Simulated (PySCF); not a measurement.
Task: What does the PBE0-D3(BJ)/def2-SVP structure of `[CH2]1[SiH2]C[CH2][GaH]1` look like in three dimensions?

Result: 
```xyz
14
C3H9GaSi angstrom
C      1.039   -0.214    0.887
C      1.099    1.110    0.106
Ga    -0.707    1.422   -0.671
C     -1.585   -0.354   -0.487
Si    -0.120   -1.432   -0.007
H      2.037   -0.653    1.059
H      0.608   -0.045    1.891
H      1.783    1.015   -0.760
H      1.494    1.948    0.702
H     -1.315    2.719   -1.313
H     -2.148   -0.682   -1.373
H     -2.304   -0.292    0.350
H      0.556   -1.943   -1.247
H     -0.451   -2.611    0.857
```

Any rigid rotation of these coordinates is as good. Atoms count from 1 in this order. The 2 C–Si bonds span 1.881 Å (C4–Si5, drawn single) to 1.904 Å (C1–Si5, drawn single), a spread of 0.023 Å. Ga3 (gallium bonded to 2 C and H) is planar (angles 129.8°, 127.2° and 103.0°, sum 360.0°, 0.01 Å off the plane of its three neighbours). The 5-membered ring C1–C2–Ga3–C4–Si5 has internal angles of 101.0° to 109.6°; it is puckered, 0.20 Å rms from its mean plane, widest ring torsion 43°. Si5 (SiH2 silicon) is distorted tetrahedral (angles from 103.2° to 115.2°).

Bonds between heavy atoms (Å): C1–C2 1.539, C2–Ga3 1.990, Ga3–C4 1.990, C4–Si5 1.881, C1–Si5 1.904.

The geometry is computed with PBE0-D3(BJ)/def2-SVP (gas phase).

Point group: C1 (no symmetry element, even within 0.4 Å). Stationary, but not proved a minimum. One conformer, not necessarily the lowest (Si5–C1–C2–Ga3 35°, C1–C2–Ga3–C4 -15°, C2–Ga3–C4–Si5 -11°, Ga3–C4–Si5–C1 29°).

The TDDFT HF/def2-SVPD run behind this (14 atoms in its input) took 35 s (wall time) on one thread of Arm Neoverse V2, with a peak memory of 0.75 GiB. The host was shared, so the time is rough.
